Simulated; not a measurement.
Question: Lr I, 103 electrons, occupied as [Rn] 5f14 7s2 7p1. All-electron calculation, scalar-relativistic Kohn-Sham, PBE, spin-polarised, spherical densities, finite nucleus; open shells are filled with parallel spins first (spin-orbit coupling, left out, can overturn this in heavy ions); Fermi nuclear charge, rms radius 5.95 fm (estimated from 0.836 A^(1/3) + 0.57 fm); hard spherical wall at 2.5 bohr. Program: a radial shooting solver on a logarithmic mesh with Libxc functionals. Some entries of the table are withheld. Estimate them.

orbital,occ.,eigenvalue (hartree),<r> (bohr)
1s up,1,-5648.589,0.01143
1s down,1,-5648.586,0.01143
2s up,1,-1104.071,0.04791
2s down,1,-1104.070,0.04791
2p up,3,-874.2503,0.04633
2p down,3,-874.2479,0.04633
3s up,1,-287.3743,0.1241
3s down,1,-287.3725,0.1241
3p up,3,-225.1483,0.1312
3p down,3,-225.1464,0.1312
3d up,5,-180.3747,0.1202
3d down,5,-180.3728,0.1202
4s up,1,-76.78532,0.2659
4s down,1,-76.78252,0.2659
4p up,3,-56.56571,0.2918
4p down,3,-56.56278,0.2917
4d up,5,-39.50170,0.3013
4d down,5,-39.49855,0.3013
4f up,7,-22.58037,0.2899
4f down,7,-22.57732,0.2898
5s up,1,-16.92269,0.5360
5s down,1,-16.91689,0.5360
5p up,3,-10.39568,0.6119
5p down,3,-10.39046,0.6118
5d up,5,-4.49637,0.7072
5d down,5,-4.49000,0.7069
6s up,1,-1.46565,1.176
6s down,1,-1.45166,1.175
6p up,3,0.05489,1.374
6p down,3,0.07055,1.372
5f up,7,0.80114,0.9751
5f down,7,0.81167,0.9734
6d up,0,1.60355,1.532
6d down,0,1.62437,1.529
7s up,1,2.56890,1.578
7s down,1,2.60536,1.575
6f up,0,3.54396,1.525
6f down,0,3.57240,1.523
7p up,1,(1),1.535
7p down,0,(2),1.536

Answer: 
(1) 7p up eigenvalue (hartree): 4.00993
(2) 7p down eigenvalue (hartree): 4.04974

Cost: the run behind this took 0.31 s of wall time on one thread (processor not recorded).
